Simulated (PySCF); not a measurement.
C₃H₉AlS.
Atom-mapped SMILES: `[CH3:1][CH:2]([CH3:3])[S:4][AlH2:5]` (hydrogens: H6, H7, H8 on C1; H9 on C2; H10, H11, H12 on C3; H13, H14 on Al5)

Structure used (PBE0-D3(BJ)/def2-SVP), in Å, numbered top down from 1:
```xyz
14
C3H9AlS angstrom
C     -0.9933   -1.5141    0.2965
C     -0.2957   -0.1859    0.0535
C     -1.2508    0.9943    0.0952
S      1.0245    0.0262    1.3410
Al     2.7258    0.7020    0.1696
H     -1.4636   -1.5329    1.2923
H     -0.2859   -2.3537    0.2405
H     -1.7821   -1.6729   -0.4566
H      0.2041   -0.2141   -0.9283
H     -0.7329    1.9383   -0.1285
H     -1.7124    1.0899    1.0904
H     -2.0560    0.8594   -0.6457
H      2.5464    0.8262   -1.4045
H      4.0628    1.0225    0.9564
```

Computed with PBE0-D3(BJ)/def2-SVP geometry optimisation, gas phase in PySCF 2.14.0.

Take the most abundant isotopes and a rigid rotor. The values belong to one conformer with, in the numbering `[CH3:1][CH:2]([CH3:3])[S:4][AlH2:5]`, C1–C2–S4–Al5 134°, C2–S4–Al5–H -2° and 179°.

Q: What are A, B and C (MHz)?

A: Ia = 94.05, Ib = 299.25, Ic = 324.33 u·Å²; 505379 MHz·u·Å²/I gives A = 5374, B = 1689, C = 1558 MHz.

Q: Classify the top.

A: A near-prolate asymmetric top. Ray's parameter κ = (2B − A − C)/(A − C) = -0.932; −1 is the prolate and +1 the oblate limit.

Q: What does the inertial defect say?

A: Not planar: Δ = Ic − Ia − Ib = -68.97 u·Å². For a rigid frame Δ = −2 Σ m c², so Σ m c² = 34.48 u·Å² lies off the ab plane: 9.67 from hydrogen and 24.81 from heavier atoms. The atom farthest from that plane is 1.69 Å away.

Q: Where do the levels up to J = 5 lie, in cm⁻¹?

A: Above 0(0,0):
J = 1: 1(0,1) 0.1083, 1(1,1) 0.2312, 1(1,0) 0.2356
J = 2: 2(0,2) 0.3248, 2(1,2) 0.4435, 2(1,1) 0.4566, 2(2,1) 0.8253, 2(2,0) 0.8254
J = 3: 3(0,3) 0.6493, 3(1,3) 0.7618, 3(1,2) 0.7879, 3(2,2) 1.1502, 3(2,1) 1.1508, 3(3,1) 1.7758, 3(3,0) 1.7758
J = 4: 4(0,4) 1.0814, 4(1,4) 1.1861, 4(1,3) 1.2297, 4(2,3) 1.5834, 4(2,2) 1.5851, 4(3,2) 2.2092, 4(3,1) 2.2092, 4(4,1) 3.0847, 4(4,0) 3.0847
J = 5: 5(0,5) 1.6207, 5(1,5) 1.7163, 5(1,4) 1.7816, 5(2,4) 2.1247, 5(2,3) 2.1286, 5(3,3) 2.7511, 5(3,2) 2.7512, 5(4,2) 3.6265, 5(4,1) 3.6265, 5(5,1) 4.7521, 5(5,0) 4.7521
The levels of one J sum to (2J + 1)J(J + 1)(A + B + C)/3.

Q: Which lines would a microwave search look for?

A: The dipole components are |μa| = 1.00 D, |μb| = 0.73 D, |μc| = 1.03 D. Intensities carry the squares of the components, which stand as 0.95 : 0.50 : 1.00 (a : b : c). Some of the stronger lines:

```csv
type,branch,"J(Ka,Kc)",MHz,lower level (cm⁻¹)
a,Q,"2(1,1) ← 2(1,2)",392,0.443
b,R,"2(0,2) ← 1(1,1)",2806,0.231
a,R,"1(0,1) ← 0(0,0)",3247,0.000
c,Q,"1(1,1) ← 1(0,1)",3685,0.108
b,Q,"1(1,0) ← 1(0,1)",3815,0.108
b,Q,"2(1,1) ← 2(0,2)",3949,0.325
a,R,"2(1,1) ← 1(1,0)",6625,0.236
b,R,"1(1,1) ← 0(0,0)",6932,0.000
c,R,"1(1,0) ← 0(0,0)",7063,0.000
b,R,"2(1,2) ← 1(0,1)",10048,0.108
c,Q,"2(2,1) ← 2(1,1)",11055,0.457
b,Q,"2(2,0) ← 2(1,1)",11058,0.457
b,R,"2(2,1) ← 1(1,0)",17679,0.236
c,R,"2(2,1) ← 1(1,1)",17810,0.231
```

Q: Estimate the classical rotational partition function at 25 K, 50 K and 100 K.

A: Point group C1, symmetry number σ = 1; q = (√π/σ)·√((kT/h)³/(ABC)), k/h = 20836.6 MHz/K: 5600 at 25 K, 15800 at 50 K, 44800 at 100 K.

Stationary, but not proved a minimum. No vibrational averaging or centrifugal distortion is included, and the geometry carries the error of its method. A rigid rotor knows nothing of internal rotation, which can split or shift real lines. Quadrupole hyperfine structure (27Al) is left out.

Cost: the PBE0-D3(BJ)/def2-SVP geometry optimisation behind this (14 atoms in its input) took 82 s (wall time) on one thread of Arm Neoverse V1, with a peak memory of 0.52 GiB. The host was shared, so the time is rough.
